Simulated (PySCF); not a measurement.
C$_{2}$H$_{4}$, triplet, geometry from GFN2-xTB (a higher spin typed on purpose: for a closed-shell molecule this is an excited state); PBE0/6-31+G*, IEF-PCM(water) run with PySCF.

A correct input:

Here is a job for PySCF.
```python
from pyscf import gto, scf, dft, solvent

mol = gto.Mole()
mol.atom = '''
    C    -0.70673705   -0.05196971    0.00422104
    C     0.70673705    0.05196971   -0.00422104
    H    -1.31272481    0.44496456    0.74786900
    H    -1.24231042   -0.63284834   -0.73260885
    H     1.33501327   -0.64408094    0.53239763
    H     1.22002196    0.83196473   -0.54765778
'''
mol.basis = '6-31+g*'
mol.spin = 2
mol.verbose = 4
mol.build()

mf = dft.UKS(mol)
mf.xc = 'pbe0'
mf = mf.PCM()
mf.with_solvent.method = 'IEF-PCM'
mf.with_solvent.eps = 78.3553
mf.kernel()
```

It converges to -78.38679 Eh.

Edit:
```diff
 mf.with_solvent.method = 'IEF-PCM'
-mf.with_solvent.eps = 78.3553
+mf.with_solvent.eps = 'water'
 mf.kernel()
```

Task: Predict the outcome of the edited job.

Result: Eps was given the solvent's name. The program stops before any SCF cycle: `TypeError: unsupported operand type(s) for -: 'str' and 'float'`.

Edit:
```diff
 mf.with_solvent.method = 'IEF-PCM'
-mf.with_solvent.eps = 78.3553
+mf.with_solvent.eps = 1.78
 mf.kernel()
```

Task: What does the program do after this edit?

Result: The optical dielectric constant of water was typed for the static one. The run ends without an error, but with the wrong result: -78.38569 Eh against -78.38679 Eh for the correct input (0.69 kcal/mol).
